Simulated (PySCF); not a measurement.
Job file and geometry (Å, from GFN2-xTB) of an NMR shielding run on SMILES O(C)BOC(C)C, C$_{4}$H$_{11}$BO$_{2}$, GIAO PBE0/pcSseg-1 NMR shielding, non-relativistic, gas phase in PySCF 2.14.0, density-fitted response routines; density fitting, a coarse starting grid and PySCF grid level 2 are the driver's defaults:

```
$ OMP_NUM_THREADS=1 python probes_run.py task.json out

{"job": {"kind": "nmr", "xc": "PBE0", "basis": "pcSseg-1"}, "charge": 0, "multiplicity": 1}
C      2.734320    -0.057524    -0.450227
O      1.361139    -0.106421    -0.171849
B      0.794540    -1.057796     0.613111
O     -0.517184    -1.093838     0.876108
C     -1.498187    -0.181326     0.399538
C     -1.597352    -0.218497    -1.123763
C     -1.227337     1.235344     0.900719
H      2.880163    -0.140796    -1.530743
H      3.277163    -0.864682     0.049301
H      3.129402     0.904335    -0.111684
H      1.434764    -1.914715     1.114132
H     -2.442424    -0.543420     0.831774
H     -1.766936    -1.238421    -1.460585
H     -2.421305     0.406549    -1.458603
H     -0.670265     0.144555    -1.558017
H     -1.136337     1.235633     1.984305
H     -2.043128     1.893932     0.613361
H     -0.299793     1.603405     0.471465
```

Q: Write the output of this run.

A: 
```
coarse grid: 14424 points
cycle   1  E = -333.8199669572  dE =  7.375e-01  |g| = 7.852e-01  |ddm| = 3.425e+00
cycle   2  E = -333.7138127734  dE =  1.062e-01  |g| = 1.108e+00  |ddm| = 1.337e+00
cycle   3  E = -333.9353421092  dE = -2.215e-01  |g| = 9.388e-02  |ddm| = 8.481e-01
cycle   4  E = -333.9368771716  dE = -1.535e-03  |g| = 3.413e-02  |ddm| = 7.245e-02
cycle   5  E = -333.9371332934  dE = -2.561e-04  |g| = 7.477e-03  |ddm| = 2.724e-02
cycle   6  E = -333.9371412737  dE = -7.980e-06  |g| = 4.322e-03  |ddm| = 7.729e-03
cycle   7  E = -333.9371444636  dE = -3.190e-06  |g| = 3.987e-04  |ddm| = 2.522e-03
final grid: 137552 points
cycle   8  E = -333.9996961336  dE = -4.432e-05  |g| = 1.264e-02  |ddm| = 2.545e-02
cycle   9  E = -333.9996718068  dE =  2.433e-05  |g| = 1.734e-02  |ddm| = 1.744e-02
cycle  10  E = -333.9997276711  dE = -5.586e-05  |g| = 1.410e-03  |ddm| = 1.019e-02
cycle  11  E = -333.9997280907  dE = -4.196e-07  |g| = 2.217e-04  |ddm| = 1.225e-03
cycle  12  E = -333.9997280986  dE = -7.960e-09  |g| = 1.054e-04  |ddm| = 2.197e-04
cycle  13  E = -333.9997281005  dE = -1.921e-09  |g| = 3.902e-05  |ddm| = 9.302e-05
cycle  14  E = -333.9997281008  dE = -2.764e-10  |g| = 8.411e-06  |ddm| = 3.076e-05
converged SCF energy = -333.9997281008

GIAO shielding tensors (ppm)
atom      isotropic    diamagn.    paramagn.     s11        s22        s33       span
  0 C      129.745     240.058    -110.312    102.176    103.183    183.878     81.702
  1 O      212.353     402.286    -189.933     32.405    270.178    334.477    302.071
  2 B       75.637     199.530    -123.893     63.736     80.212     82.962     19.226
  3 O      171.294     396.320    -225.027     67.408    155.115    291.358    223.950
  4 C      114.278     243.587    -129.309     87.080     98.674    157.081     70.000
  5 C      161.911     250.888     -88.976    141.936    158.366    185.432     43.496
  6 C      161.906     250.891     -88.985    141.918    158.369    185.433     43.515
  7 H       27.699      27.809      -0.111     23.445     25.754     33.897     10.451
  8 H       27.722      27.609       0.113     24.644     25.842     32.679      8.035
  9 H       27.696      27.828      -0.132     23.447     25.767     33.874     10.427
 10 H       27.654      31.897      -4.243     24.678     27.411     30.872      6.193
 11 H       27.427      30.354      -2.926     24.163     26.307     31.812      7.648
 12 H       30.351      30.832      -0.481     26.972     27.736     36.344      9.372
 13 H       30.837      30.592       0.245     26.723     28.486     37.304     10.581
 14 H       29.606      32.839      -3.234     25.185     30.318     33.314      8.129
 15 H       30.354      30.846      -0.491     26.980     27.738     36.345      9.364
 16 H       30.838      30.597       0.241     26.723     28.485     37.306     10.583
 17 H       29.599      32.845      -3.247     25.179     30.307     33.310      8.131
```

Size and cost of the density-fitted run: 174 basis functions, about 60 core-seconds.
